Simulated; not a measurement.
Q: The mean radii <r> (bohr) of the occupied orbitals of an atom or ion are listed with their occupations. All-electron calculation, scalar-relativistic Kohn-Sham, PBE, spin-polarised, spherical densities, point nucleus. Program: a radial shooting solver on a logarithmic mesh with Libxc functionals.

| orbital | occ. | <r> |
|---|---|---|
| 1s up | 1 | 0.009354 |
| 1s down | 1 | 0.009354 |
| 2s up | 1 | 0.03942 |
| 2s down | 1 | 0.03942 |
| 2p up | 3 | 0.04060 |
| 2p down | 3 | 0.04060 |
| 3s up | 1 | 0.1035 |
| 3s down | 1 | 0.1035 |
| 3p up | 3 | 0.1145 |
| 3p down | 3 | 0.1145 |
| 3d up | 5 | 0.1060 |
| 3d down | 5 | 0.1060 |
| 4s up | 1 | 0.2208 |
| 4s down | 1 | 0.2208 |
| 4p up | 3 | 0.2511 |
| 4p down | 3 | 0.2511 |
| 4d up | 5 | 0.2595 |
| 4d down | 5 | 0.2595 |
| 4f up | 7 | 0.2459 |
| 4f down | 7 | 0.2459 |
| 5s up | 1 | 0.4347 |
| 5s down | 1 | 0.4347 |
| 5p up | 3 | 0.5084 |
| 5p down | 3 | 0.5084 |
| 5d up | 5 | 0.5720 |
| 5d down | 5 | 0.5720 |
| 6s up | 1 | 0.8773 |
| 6s down | 1 | 0.8772 |
| 5f up | 7 | 0.6728 |
| 5f down | 7 | 0.6726 |
| 6p up | 3 | 1.106 |
| 6p down | 3 | 1.103 |
| 6d up | 5 | 1.534 |
| 6d down | 5 | 1.512 |
| 7s up | 1 | 2.097 |
| 7p up | 2 | 3.073 |
| 6f up | 1 | 16.11 |

Name the element and its charge. Open shells, if any, are filled with parallel spins first.

A: Z = 114, flerovium, charge 0: Fl in [Rn] 5f14 6d10 7s1 7p2 6f1. The 1s radius gives Z: for a bare nucleus <r> = (2 gamma + 1)/(2Z) with gamma = sqrt(1 - (Z/c)^2), 0.009254 bohr for Z = 114, and screening makes it slightly larger (0.009354 here). The occupations add up to 114, and the charge is Z minus that.

The calculation behind this needed 0.55 s of wall time on one thread of Arm Neoverse V2. The host was shared with other jobs, which can slow a run.
